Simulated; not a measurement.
`FCC(F)(F)F` and `C=C(F)C(F)(F)F` differ in one atom or group.

PBE0-D4/def2-TZVP geometries, multiplicity 1.

```tsv
property	`FCC(F)(F)F`
size of the dipole moment (B3LYP/def2-TZVPP) / D	1.98
zero-point energy (PBE0-D4/def2-TZVP) / kJ/mol	119.8
LUMO energy (PBE0/def2-TZVPP) / eV	1.24
HOMO–LUMO gap (ωB97M-V/def2-TZVPP) / eV	15.78
LUMO energy (PBE/def2-TZVPP) / eV	0.18
HOMO energy (ωB97M-V/def2-TZVPP) / eV	-12.93
```

(1) What does the change do to each property? (An estimate is asked.)

## Answers

(1) The program gave:
| property | `C=C(F)C(F)(F)F` | shift |
| --- | --- | --- |
| size of the dipole moment (B3LYP/def2-TZVPP) / D | 2.11 | 0.13 |
| zero-point energy (PBE0-D4/def2-TZVP) / kJ/mol | 130.8 | 11.0 |
| LUMO energy (PBE0/def2-TZVPP) / eV | -0.72 | -1.96 |
| HOMO–LUMO gap (ωB97M-V/def2-TZVPP) / eV | 12.34 | -3.44 |
| LUMO energy (PBE/def2-TZVPP) / eV | -1.72 | -1.90 |
| HOMO energy (ωB97M-V/def2-TZVPP) / eV | -10.85 | 2.08 |

With PBE0 the HOMO rises by 1.94 eV and the LUMO falls by 1.96 eV, so the gap narrows by about 3.90 eV. PBE moves the HOMO by 1.40 eV and ωB97M-V by 2.08 eV. The zero-point energy changes by 11.0 kJ/mol with +3 modes. Dipoles are sizes alone; their direction can turn.

B3LYP here is the variant with VWN-RPA as its local correlation; programs differ in this.

Positive LUMOs are unbound, so they and the gaps depend on the basis.

Wall times of runs on species here (8 to 9 atoms): PBE0-D4/def2-TZVPP single point (2 runs), 1.9 to 2.5 s each; B97M-V/def2-TZVPP single point (2 runs), 6 to 7 s each; wB97M-V/def2-TZVPP single point (2 runs), 7.5 to 8 s each; PBE0-D4/def2-TZVP relaxation (2 runs), 12 to 22 s each; PBE0-D4/def2-TZVP vibrational analysis (2 runs), 81 s to 1.9 min each. They ran on 4 threads (processor not recorded). The program was a development build.
